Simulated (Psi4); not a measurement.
H$_{6}$AlN (SMILES N.[AlH3]), singlet, geometry from GFN2-xTB (such geometries of metal compounds can be far from the true shape), atoms displaced at random by about 0.03 Å a coordinate; PBE0/def2-SVP, gradient (Psi4 1.11).

Input for Psi4:
```
memory 2 GB

molecule {
0 1
Al   -0.66673317   -0.11637767    0.50251941
H     0.09349005   -0.74914799    1.69581369
H    -1.12269863    1.36831895    0.57166204
H    -1.46078426   -1.10321381   -0.53490593
N     0.96788830    0.17166715   -0.78824683
H     0.70732267    0.61688212   -1.57836151
H     1.43769379   -0.69846174   -0.97283054
H     1.69932134    0.78818560   -0.16869155
symmetry c1
no_reorient
no_com
}

set {
  basis def2-svp
}

gradient('pbe0')
print_variables()
```

Problem. What does Psi4 print? Leave out banner, timings and long lists.

Solution. 
```
gradient() will perform analytic gradient computation.

   => Loading Basis Set <=

    Name: DEF2-SVP
    Role: ORBITAL
    Keyword: BASIS

         ---------------------------------------------------------
                                   SCF
               by Justin Turney, Rob Parrish, Andy Simmonett
                          and Daniel G. A. Smith
                              RKS Reference
         ---------------------------------------------------------

  ==> Geometry <==

    Molecular point group: c1
    Full point group: C1

    Geometry (in Angstrom), charge = 0, multiplicity = 1:

       Center              X                  Y                   Z               Mass
    ------------   -----------------  -----------------  -----------------  -----------------
         AL          -0.666733170000    -0.116377670000     0.502519410000    26.981538530000
         H            0.093490050000    -0.749147990000     1.695813690000     1.007825032230
         H           -1.122698630000     1.368318950000     0.571662040000     1.007825032230
         H           -1.460784260000    -1.103213810000    -0.534905930000     1.007825032230
         N            0.967888300000     0.171667150000    -0.788246830000    14.003074004430
         H            0.707322670000     0.616882120000    -1.578361510000     1.007825032230
         H            1.437693790000    -0.698461740000    -0.972830540000     1.007825032230
         H            1.699321340000     0.788185600000    -0.168691550000     1.007825032230

  Running in c1 symmetry.

  Rotational constants: A =      1.62682  B =      0.29510  C =      0.29289 [cm^-1]
  Rotational constants: A =  48770.81142  B =   8846.83230  C =   8780.73216 [MHz]
  Nuclear repulsion =   61.756437165760637

  Charge       = 0
  Multiplicity = 1
  Electrons    = 26
  Nalpha       = 13
  Nbeta        = 13

  ==> Algorithm <==

  SCF Algorithm Type is DF.
  DIIS enabled.
  MOM disabled.
  Fractional occupation disabled.
  Guess Type is SAD.
  Energy threshold   = 1.00e-08
  Density threshold  = 1.00e-08
  Integral threshold = 1.00e-12

  ==> Primary Basis <==

  Basis Set: DEF2-SVP
    Blend: DEF2-SVP
    Number of shells: 32
    Number of basis functions: 62
    Number of Cartesian functions: 64
    Spherical Harmonics?: true
    Max angular momentum: 2

  ==> DFT Potential <==

   => LibXC <=

    Version 7.1.2
    S. Lehtola, C. Steigemann, M. J. T. Oliveira, and M. A. L. Marques,  SoftwareX 7, 1–5 (2018) (10.1016/j.softx.2017.11.002)

   => Composite Functional: PBE0 <=

    PBE0 Hyb-GGA Exchange-Correlation Functional

    C. Adamo and V. Barone,  J. Chem. Phys. 110, 6158 (1999) (10.1063/1.478522)
    M. Ernzerhof and G. E. Scuseria,  J. Chem. Phys. 110, 5029 (1999) (10.1063/1.478401)

    Deriv               =              1
    GGA                 =           TRUE
    Meta                =          FALSE

    Exchange Hybrid     =           TRUE
    MP2 Hybrid          =          FALSE

   => Exchange Functionals <=

    0.7500   Perdew, Burke & Ernzerhof

   => Exact (HF) Exchange <=

    0.2500               HF

   => Correlation Functionals <=

    1.0000   Perdew, Burke & Ernzerhof

   => LibXC Density Thresholds  <==

    XC_HYB_GGA_XC_PBEH:  1.00E-15

   => Molecular Quadrature <=

    Radial Scheme          =       TREUTLER
    Pruning Scheme         =           NONE
    Nuclear Scheme         =       TREUTLER

    Blocking Scheme        =         OCTREE
    BS radius alpha        =              1
    Pruning alpha          =              1
    Radial Points          =             75
    Spherical Points       =            302
    Total Points           =         174117
    Total Blocks           =           1357
    Max Points             =            255
    Max Functions          =             62
    Weights Tolerance      =       1.00E-15

   => Loading Basis Set <=

    Name: (DEF2-SVP AUX)
    Role: JKFIT
    Keyword: DF_BASIS_SCF

  ==> Integral Setup <==

[...]
  @DF-RKS Final Energy:  -300.47058105249005
    Total Energy =                       -300.4705810524900471
[...]
         H            0.093490050000    -0.749147990000     1.695813690000     1.007825032230
         H           -1.122698630000     1.368318950000     0.571662040000     1.007825032230
         H           -1.460784260000    -1.103213810000    -0.534905930000     1.007825032230
         N            0.967888300000     0.171667150000    -0.788246830000    14.003074004430
         H            0.707322670000     0.616882120000    -1.578361510000     1.007825032230
         H            1.437693790000    -0.698461740000    -0.972830540000     1.007825032230
         H            1.699321340000     0.788185600000    -0.168691550000     1.007825032230

  Nuclear repulsion =   61.756437165760637

  ==> Basis Set <==

  Basis Set: DEF2-SVP
    Blend: DEF2-SVP
    Number of shells: 32
    Number of basis functions: 62
    Number of Cartesian functions: 64
    Spherical Harmonics?: true
    Max angular momentum: 2

  ==> DFJKGrad: Density-Fitted SCF Gradients <==

    Gradient:                    1
    J tasked:                  Yes
    K tasked:                  Yes
    wK tasked:                  No
    Integrals threads:           1
    Schwarz Cutoff:          1E-12
    Fitting Condition:       1E-10

   => Auxiliary Basis Set <=

  Basis Set: (DEF2-SVP AUX)
    Blend: DEF2-UNIVERSAL-JKFIT
    Number of shells: 99
    Number of basis functions: 313
    Number of Cartesian functions: 368
    Spherical Harmonics?: true
    Max angular momentum: 4

  ==> DFT Potential <==

   => LibXC <=

    Version 7.1.2
    S. Lehtola, C. Steigemann, M. J. T. Oliveira, and M. A. L. Marques,  SoftwareX 7, 1–5 (2018) (10.1016/j.softx.2017.11.002)

   => Composite Functional: PBE0 <=

    PBE0 Hyb-GGA Exchange-Correlation Functional

    C. Adamo and V. Barone,  J. Chem. Phys. 110, 6158 (1999) (10.1063/1.478522)
    M. Ernzerhof and G. E. Scuseria,  J. Chem. Phys. 110, 5029 (1999) (10.1063/1.478401)

    Deriv               =              1
    GGA                 =           TRUE
    Meta                =          FALSE

    Exchange Hybrid     =           TRUE
    MP2 Hybrid          =          FALSE

   => Exchange Functionals <=

    0.7500   Perdew, Burke & Ernzerhof

   => Exact (HF) Exchange <=

    0.2500               HF

   => Correlation Functionals <=

    1.0000   Perdew, Burke & Ernzerhof

   => LibXC Density Thresholds  <==

    XC_HYB_GGA_XC_PBEH:  1.00E-15

   => Molecular Quadrature <=

    Radial Scheme          =       TREUTLER
    Pruning Scheme         =           NONE
    Nuclear Scheme         =       TREUTLER

    Blocking Scheme        =         OCTREE
    BS radius alpha        =              1
    Pruning alpha          =              1
    Radial Points          =             75
    Spherical Points       =            302
    Total Points           =         174117
    Total Blocks           =           1357
    Max Points             =            255
    Max Functions          =             62
    Weights Tolerance      =       1.00E-15

  -Total Gradient:
     Atom            X                  Y                   Z
    ------   -----------------  -----------------  -----------------
       1        0.001947326092     0.011293975568     0.025489336995
       2       -0.006088074290     0.005952810831    -0.012713269068
       3        0.005335843416    -0.012885341699    -0.002827686876
       4        0.000199006797    -0.002738398678    -0.006581954787
       5       -0.059382676211    -0.004621979473    -0.127234328819
       6        0.017266849995    -0.041107382507     0.070951465768
       7       -0.004302677051     0.009697592104     0.007020264266
       8        0.045025167076     0.034410997115     0.045903130968

  Variable Map:
  ----------------------------------------------------------------------------
[...]
  Array Variable Map:
  ----------------------------------------------------------------------------
[...]
[...]
```
